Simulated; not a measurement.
A set of 12 reactions (hydrogenolysis), with CCSD(T)/CBS values in kJ/mol:

```
                                            reaction     ΔE
   `[NH2][SbH][CH2]S` + H₂ → `[CH3][SbH][NH2]` + H₂S  -73.2
`[OH][Sb]([F])[SiH3]` + H₂ → `[OH][SbH][SiH3]` + H–F   37.7
                 `CCC#CCCCC` + H₂ → `CCC#CCC` + `CC`  -56.0
               `CBC[SiH2]S` + H₂ → `BC[SiH2]S` + CH₄  -15.0
         `C[SiH](Cl)[SeH]` + H₂ → H₂Se + `C[SiH2]Cl`   49.7
  `[NH2][Zn][SiH2]F` + H₂ → `[NH2][ZnH]` + `F[SiH3]`   -3.5
                 `CCC#CCCCC` + H₂ → `CC#CCC` + `CCC`  -57.1
   `[CH3][AlH][CH](F)S` + H₂ → `[CH3][AlH2]` + `FCS`  -14.4
  `O[SiH]1B[SiH2]C1` + H₂ → `B1[SiH2]C[SiH2]1` + H₂O  113.4
         `C[Se][AlH][Br]` + H₂ → `C[Se][AlH2]` + HBr  151.8
                       `CC(O)CN` + H₂ → `NCCO` + CH₄  -42.7
          `O[Si](F)(F)Br` + H₂ → `F[SiH](F)Br` + H₂O   89.3
```

Program: an electronic-structure code. Geometries: PBE0-D4/def2-TZVP. ΔE: electronic, gas phase. CCSD(T)/CBS adds triple-zeta CCSD(T) − MP2 to the extrapolated MP2 energy (def2 sets, frozen cores). This one scheme is used for every species. Functionals use def2-TZVPP. B3LYP here is the variant with VWN-RPA as its local correlation; programs differ in this. HSE06 is defined as in plane-wave codes. Elements past krypton have def2 core potentials. For Br, Sb, Se outer-core shells are correlated without core-valence functions, which leaves a few kJ/mol of doubt a bond. Scalar relativity is left out up to krypton. One conformer a species, not always the lowest. Close contacts that the SMILES don't draw, and that count in the energies: S···Al 2.59 Å in `[CH3][AlH][CH](F)S`; H···B 1.32 Å in `O[SiH]1B[SiH2]C1`.

Problem. Give the mean, mean absolute and largest difference (level minus CCSD(T)/CBS, kJ/mol) for: r2SCAN-D4, B97M-V, PBE0-D4, r2SCANh-D4, BHLYP-D4, B2PLYP, BLYP, B3LYP, r2SCAN0, HSE06, CCSD/def2-SVP, MP2/def2-QZVPP, HF/CBS(def2), CCSD/CBS(def2). (An estimate is asked.)

Solution. The calculation gave: 
| level | mean | mean absolute | largest |
| --- | --- | --- | --- |
| r2SCAN-D4 | 4.6 | 5.9 | 21.2 |
| B97M-V | -3.0 | 9.9 | 19.0 |
| PBE0-D4 | -0.2 | 3.5 | 9.5 |
| r2SCANh-D4 | 2.9 | 4.8 | 17.8 |
| BHLYP-D4 | -6.7 | 7.6 | -14.9 |
| B2PLYP | -5.9 | 7.2 | -11.6 |
| BLYP | -9.3 | 12.7 | -21.1 |
| B3LYP | -11.1 | 12.5 | -20.2 |
| r2SCAN0 | -1.6 | 4.5 | 11.9 |
| HSE06 | -5.4 | 6.9 | -12.7 |
| CCSD/def2-SVP | -14.1 | 14.1 | -25.8 |
| MP2/def2-QZVPP | 5.6 | 5.9 | 19.7 |
| HF/CBS(def2) | -27.5 | 27.5 | -62.1 |
| CCSD/CBS(def2) | -5.5 | 5.5 | -12.3 |

The largest T1 diagnostic in the set is 0.016, for `[NH2][ZnH]` (customary mark 0.02).

CCSD(T)/CBS is a level of theory with its own doubt, and the functionals carry their triple-zeta basis error, so these figures describe this set and don't rank the functionals.

Wall-clock times of runs on species here (2 to 22 atoms): PBE0-D4/def2-TZVPP single point (34 runs), 0.05 to 7.5 s each on 2 to 4 threads, plus one NVIDIA H100 GPU for 2 of the runs; r2SCAN-D4/def2-TZVPP single point (34 runs), 0.2 to 9.1 s each on 2 to 4 threads, plus one NVIDIA H100 GPU for 2 of the runs; PBE0-D4/def2-TZVP relaxation (34 runs), 0.15 to 81 s each on 2 to 4 threads, plus one NVIDIA H100 GPU for 2 of the runs; PBE0-D4/def2-TZVP vibrational analysis (33 runs), 0.15 s to 4.9 min each on 2 to 4 threads, plus one NVIDIA H100 GPU for one of the runs. They ran on various AMD EPYC, Arm Neoverse and Intel Xeon processors (where recorded). Some hosts and some GPUs were shared, and the program was a development build.
